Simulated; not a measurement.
Reactions of CH5FOSSi, SMILES `OC[SiH](F)S`.

Gas-phase electronic energies from the program, PBE0-D4/def2-TZVP geometries. CCSD(T)/CBS is the MP2 limit (def2-TZVPP, def2-QZVPP) plus CCSD(T) − MP2 in def2-TZVPP, frozen cores. This one scheme is used for every species, atoms too. Open shells (•) are unrestricted, without spin–orbit coupling. Spin–orbit coupling would lower the free atoms: a little for C, F, O, S, Si. Each species was taken in one conformer, which may not be the lowest.

(1) Order these by ΔE at CCSD(T)/CBS, lowest first. (Best estimate.)
A. `OC[SiH](F)S` + H₂O → `OC[SiH](O)S` + H–F
B. `OC[SiH](F)S` + `CF` → `OC[SiH](F)CF` + H₂S
C. `OC[SiH](F)S` → `[CH2]O`• + `F[SiH]S`•
D. `OC[SiH](F)S` → `[CH2]` (triplet) + `O[SiH](F)S`
E. `OC[SiH](F)S` + NH₃ → `N[SiH](F)S` + CH₃OH
F. `OC[SiH](F)S` + `CCC(C)CC` → `C[SiH](F)CO` + `CCC(C)CS`
G. `OC[SiH](F)S` + `CB(C)C` → `C[SiH](F)S` + `CB(C)CO`
H. `OC[SiH](F)S` → C• + F• + 5 H• + O• + S• + Si•

Largest T1 diagnostic: 0.016, for `[CH2]O`•.

## Answers

(1) E (-19.1 kcal/mol), G (-3.8 kcal/mol), A (+9.7 kcal/mol), F (+15.3 kcal/mol), B (+20.8 kcal/mol), D (+61.2 kcal/mol), C (+86.4 kcal/mol), H (+865.9 kcal/mol).

Wall-clock times of runs on species here: PBE0-D4/def2-TZVP vibrational analysis (14 runs), 0.8 s to 4.3 min each. They ran on 2 to 4 threads of various AMD EPYC, Arm Neoverse and Intel Xeon processors (where recorded). Some shared hosts; development build.
